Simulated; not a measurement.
Reactions of CH₃Cl₃OSn, SMILES `C[O][Sn]([Cl])([Cl])[Cl]`.

Isolated molecules relaxed with PBE0-D4/def2-TZVP; ΔE leaves out vibrations. CCSD(T)/CBS is the MP2 limit (def2-TZVPP, def2-QZVPP) plus CCSD(T) − MP2 in def2-TZVPP, frozen cores. This one scheme is used for every species. def2 core potentials past Kr. For I, Se, Sn outer-core shells are correlated without core-valence functions, which leaves a few kJ/mol of doubt a bond. Scalar relativity is left out up to krypton. Each species was taken in one conformer, which may not be the lowest.

**Question.** Order these by ΔE at CCSD(T)/CBS, lowest first. (Estimate.)
A. `C[O][Sn]([Cl])([Cl])[Cl]` + H₂S → `C[O][Sn]([SH])([Cl])[Cl]` + HCl
B. `C[O][Sn]([Cl])([Cl])[Cl]` → Cl₂ + `C[O][Sn][Cl]`
C. `C[O][Sn]([Cl])([Cl])[Cl]` + H₂ → `C[O][SnH]([Cl])[Cl]` + HCl
D. `C[O][Sn]([Cl])([Cl])[Cl]` + `CCNC` → `CC[N](C)[Sn]([Cl])([Cl])[Cl]` + CH₃OH
E. `C[O][Sn]([Cl])([Cl])[Cl]` + `FCI` → `[Cl][Sn]([Cl])([Cl])[I]` + `COCF`
F. `C[O][Sn]([Cl])([Cl])[Cl]` → `[Cl][SnH]([Cl])[Cl]` + `C=O`
G. `C[O][Sn]([Cl])([Cl])[Cl]` + H₂Se → `C[O][Sn]([Cl])([Cl])[SeH]` + HCl
H. `C[O][Sn]([Cl])([Cl])[Cl]` + `C[Si](O)(S)Cl` → `C[O][Sn]([SH])([Cl])[Cl]` + `C[Si](O)(Cl)Cl`

**Answer.** E (-1.06 eV), H (-0.25 eV), G (-0.05 eV), D (+0.07 eV), A (+0.17 eV), C (+0.61 eV), F (+1.34 eV), B (+3.06 eV).

Largest T1 diagnostic: 0.017, for `C[O][Sn][Cl]`.

Wall times of runs on species here: PBE0-D4/def2-TZVP vibrational analysis (17 runs), 0.15 s to 4.7 min each. They ran on 2 to 5 threads of various AMD EPYC, Arm Neoverse and Intel Xeon processors (where recorded), plus one NVIDIA H100 GPU for one of the runs. Some shared hosts and GPUs; development build.
